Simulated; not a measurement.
Start from `[CH3][Al]([Cl])[BH]S` and change one atom or group to get `[CH3][Al]([SiH3])[Cl]`.

PBE0-D4/def2-TZVP geometries, multiplicity 1. Each molecule was computed in one conformer, which needn't be the lowest.

```json
{"property": "size of the dipole moment (PBE/def2-TZVPP) / D", "`[CH3][Al]([Cl])[BH]S`": "2.33"}
{"property": "LUMO energy (PBE0/def2-TZVPP) / eV", "`[CH3][Al]([Cl])[BH]S`": "-2.45"}
{"property": "size of the dipole moment (B3LYP/def2-TZVPP) / D", "`[CH3][Al]([Cl])[BH]S`": "2.24"}
{"property": "LUMO energy (B3LYP/def2-TZVPP) / eV", "`[CH3][Al]([Cl])[BH]S`": "-2.60"}
{"property": "size of the dipole moment (ωB97M-V/def2-TZVPP) / D", "`[CH3][Al]([Cl])[BH]S`": "2.22"}
{"property": "HOMO energy (PBE0/def2-TZVPP) / eV", "`[CH3][Al]([Cl])[BH]S`": "-7.41"}
```

Question: Give the same properties after the change, and the shifts. (An estimate is asked.)

Answer: the program gave:
| property | `[CH3][Al]([SiH3])[Cl]` | shift |
| --- | --- | --- |
| size of the dipole moment (PBE/def2-TZVPP) / D | 1.66 | -0.67 |
| LUMO energy (PBE0/def2-TZVPP) / eV | -1.59 | 0.86 |
| size of the dipole moment (B3LYP/def2-TZVPP) / D | 1.67 | -0.57 |
| LUMO energy (B3LYP/def2-TZVPP) / eV | -1.76 | 0.84 |
| size of the dipole moment (ωB97M-V/def2-TZVPP) / D | 1.68 | -0.54 |
| HOMO energy (PBE0/def2-TZVPP) / eV | -7.55 | -0.14 |

With PBE0 the HOMO falls by 0.14 eV and the LUMO rises by 0.86 eV, so the gap widens by about 1.00 eV. PBE moves the HOMO by -0.21 eV and ωB97M-V by -0.06 eV. Dipoles are sizes alone; their direction can turn.

B3LYP here is the variant with VWN-RPA as its local correlation; programs differ in this.

Positive LUMOs are unbound, so they and the gaps depend on the basis.

Wall times of runs on species here (10 atoms): PBE0-D4/def2-TZVPP single point (2 runs), 1.9 to 6.5 s each; B97M-V/def2-TZVPP single point (2 runs), 4.4 to 17 s each; wB97M-V/def2-TZVPP single point (2 runs), 6.5 to 22 s each; PBE0-D4/def2-TZVP relaxation (2 runs), 13 s to 3 min each; PBE0-D4/def2-TZVP vibrational analysis (2 runs), 76 s to 4.2 min each. They ran on 2 to 4 threads of Arm Neoverse N1 (where recorded). Some hosts were shared, and the program was a development build.
